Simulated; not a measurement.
Problem. Excited configurations of Am: one electron is placed in a higher orbital outside [Rn] 5f7 7s1. The ground configuration is [Rn] 5f7 7s2. Calculated with a radial shooting solver on a logarithmic mesh with Libxc functionals: Dirac Kohn-Sham, PBEsol, spin-unpolarised, spherical densities, point nucleus; open shells fill j = l - 1/2 first. Excitation = E - E(ground); binding = E(ion) - E, where the ion is the core of charge +1; n* = 1/sqrt(2 binding) in atomic units, and the quantum defect is n - n*.

outer orbital  excitation (eV)  binding (eV)     n*  quantum defect  eigenvalue (eV)  <r> (bohr)
6d3/2                    2.506         3.908  1.866           4.134           -1.130       3.740
7p1/2                    2.631         3.782  1.897           5.103           -1.904       5.333
7d3/2                    4.979         1.435  3.080           3.920           -0.710       11.94
7f5/2                    5.778         0.636  4.627           2.373           -0.361       28.97

Estimate the row for 6f5/2.

Solution. excitation (eV) 5.499; binding (eV) 0.914; n* 3.858; quantum defect 2.142; eigenvalue (eV) -0.425; <r> (bohr) 17.12. The Delta-SCF ionisation energy is 6.413 eV (NIST Atomic Spectra Database: 5.974 eV, measured). Self-interaction in the functional shifts the binding energies and quantum defects, so they are the method's values and not measured ones. Spin polarisation and multiplet splitting are left out, so open shells lie too high by an amount that depends on their filling.

Beside tabulated values, note that spin-unpolarised runs miss the spin-polarisation part of the exchange energy of open shells.

Time and hardware: 7 timed runs behind this took 0.18 to 0.24 s of wall time each (median 0.19 s), on one thread (processor not recorded).
